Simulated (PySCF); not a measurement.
# Magnetisability: `BCB(C)CC#CC#C`, C7H10B2

Cartesian coordinates in Å; atom numbers follow the order of the lines, from 1:
```xyz
19

B    -2.4456    1.5683   -1.5197
C    -2.3133    0.9397   -0.0921
B    -0.9291    0.1720   -0.0655
C    -0.7835   -1.2933   -0.6154
C     0.3434    0.9434    0.5016
C     1.5515    0.1621    0.6026
C     2.5459   -0.5165    0.6953
C     3.6781   -1.2586    0.8140
C     4.6828   -1.9129    0.9287
H    -2.0817    2.6633   -1.7171
H    -2.8750    0.9377   -2.4065
H    -2.3448    1.7054    0.6822
H    -3.1158    0.2238    0.0816
H    -1.6911   -1.7036   -1.0508
H     0.0029   -1.3443   -1.3688
H    -0.4610   -1.9678    0.1785
H     0.1323    1.3720    1.4879
H     0.5369    1.8000   -0.1562
H     5.5574   -2.4815    1.0275
```

The calculation used PySCF 2.14.0, GIAO BHandHLYP/pcSseg-1 magnetisability, rotational g tensor and spin-rotation constants, non-relativistic, gas phase. Geometry: GFN2-xTB.

What are the magnetisability and the molar susceptibility?

Isotropic -1338 × 10⁻³⁰ J/T², or -80.6 × 10⁻⁶ cm³/mol; principal values -1584, -1359, -1073 × 10⁻³⁰ J/T², anisotropy 444 × 10⁻³⁰ J/T² (root of half the summed squared differences of the principal values). The susceptibility is in cgs units.

Split it along the inertial axes a, b, c into diamagnetic and paramagnetic parts about the centre of mass, with the quadrupole moment.


```csv
axis,χ (10⁻⁶ cm³/mol),diamagnetic (10⁻⁶ cm³/mol),paramagnetic (10⁻⁶ cm³/mol),summed x² of all electrons (Å²),quadrupole Θ (D Å)
a,-91.0,-378.7,287.7,465.3,+5.73
b,-65.8,-2092.3,2026.6,61.4,-2.82
c,-85.0,-2234.4,2149.4,27.9,-2.91
```
Anisotropies 2χaa − χbb − χcc = -31.3 and 2χbb − χaa − χcc = +44.5 × 10⁻⁶ cm³/mol. Θ is traceless in Buckingham's convention.

And the rotational g tensor?


| axis | rotational constant (GHz) | g | nuclear part | electronic part |
| --- | --- | --- | --- | --- |
| a | 5.0290 | -0.0230 | 0.6567 | -0.6797 |
| b | 0.5875 | -0.0083 | 0.5511 | -0.5594 |
| c | 0.5530 | -0.0028 | 0.5556 | -0.5584 |

Asymmetric top; isotopes 11B, 12C, 1H; no vibrational averaging.

The PySCF run behind this (19 atoms in its input) needed 78 s of wall time on one thread of Arm Neoverse N1, with a peak memory of 0.99 GiB. The host was shared, so the time is rough.
